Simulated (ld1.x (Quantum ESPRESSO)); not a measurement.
La PAW: all-electron and pseudo phase curves

lanthanum (La), PAW, made with ld1.x (Quantum ESPRESSO) 7.5 (LDA (PZ), scalar-relativistic). Core [Kr] 4d10, reference 4f0 5s2 5p6 5d2 6s1 6p0. Waves: 5s (bound): rcut 2.35, rcutus 2.80 bohr; 6s (bound): rcut 2.35, rcutus 2.80 bohr; 5p (bound): rcut 2.65, rcutus 3.20 bohr; 6p (bound, empty): rcut 2.65, rcutus 3.20 bohr; 5d (bound): rcut 3.65, rcutus 4.05 bohr; 5d channel at 2.1 Ry: rcut 3.65, rcutus 4.05 bohr; 4f (bound, empty): rcut 1.55, rcutus 1.65 bohr; 4f channel at 2.75 Ry: rcut 1.55, rcutus 1.65 bohr. Local part: all-electron potential smoothed inside 1.30 bohr (lloc = -1). Core correction: a·sin(br)/r model core inside 1.40 bohr. Augmentation charge: PSQ, inside the norm-conserving radii.

The phase is arctan(r·u′/u) with u = r·R(r), unwrapped; energies in Ry, scanned from -5 to 5 Ry. A pole is an energy at which the radial function vanishes at the test radius. The pseudo phase is shifted by a multiple of π to meet the all-electron one at the reference energy, and phase errors are pseudo minus all-electron; the curves can meet again beyond the range given. Levels narrower than the energy grid can be missing from the lists of poles.

| channel | radius (bohr) | reference energy (Ry) | poles, all-electron | poles, pseudo | unbroken range about the reference energy with phases within 0.05 rad | phase error 1 Ry above the reference energy (rad) |
| --- | --- | --- | --- | --- | --- | --- |
| s | 4.37 | -0.24 | 0.46, 3.74 | 0.48, 4.55 | below 1.4 | +0.008 |
| p | 4.37 | -0.08 | -1.53, 1.07, 4.53 | -1.53, 2.16 | below 0.0 | +0.211 |
| d | 4.37 | -0.17 | 0.02, 2.26 | 0.02, 2.26, 3.41 | below 0.7 | -0.111 |
| f | 4.37 | -0.22 | -0.21, 1.53, 4.11 | -0.21, 1.53, 4.11 | the whole range | +0.000 |

The ghost test of this file was not conclusive. Its overlap operator is not positive definite in a basis up to 400 Ry (lowest eigenvalue s -0.06, p -0.66), so the file is unfit for use: the generalised eigenproblem breaks down once the basis is large enough, and its test numbers describe a broken file.

Phases in the s channel:

| E (Ry) | all-electron | pseudo |
| --- | --- | --- |
| -5.00 | 1.464 | 1.464 |
| -4.74 | 1.460 | 1.460 |
| -4.48 | 1.457 | 1.457 |
| -4.22 | 1.453 | 1.453 |
| -3.96 | 1.449 | 1.449 |
| -3.70 | 1.444 | 1.444 |
| -3.44 | 1.438 | 1.438 |
| -3.18 | 1.431 | 1.431 |
| -2.92 | 1.422 | 1.422 |
| -2.66 | 1.423 | 1.423 |
| -2.40 | 1.409 | 1.409 |
| -2.14 | 1.395 | 1.396 |
| -1.88 | 1.379 | 1.379 |
| -1.62 | 1.358 | 1.359 |
| -1.36 | 1.329 | 1.329 |
| -1.10 | 1.283 | 1.283 |
| -0.84 | 1.199 | 1.200 |
| -0.58 | 0.993 | 0.994 |
| -0.32 | 0.077 | 0.078 |
| -0.06 | -1.177 | -1.176 |
| 0.20 | -1.458 | -1.456 |
| 0.46 | -1.570 | -1.565 |
| 0.72 | -1.641 | -1.633 |
| 0.98 | -1.706 | -1.692 |
| 1.24 | -1.789 | -1.758 |
| 1.50 | -1.937 | -1.855 |
| 1.76 | -2.378 | -2.049 |
| 2.02 | -3.756 | -2.653 |
| 2.28 | -4.343 | -3.872 |
| 2.54 | -4.512 | -4.326 |
| 2.80 | -4.591 | -4.483 |
| 3.06 | -4.638 | -4.560 |
| 3.32 | -4.672 | -4.608 |
| 3.58 | -4.698 | -4.640 |
| 3.84 | -4.721 | -4.665 |
| 4.10 | -4.743 | -4.684 |
| 4.36 | -4.765 | -4.701 |
| 4.62 | -4.791 | -4.716 |
| 4.88 | -4.823 | -4.730 |

Timing: the calculation behind this took 1.2 s of wall time on one thread (processor not recorded).
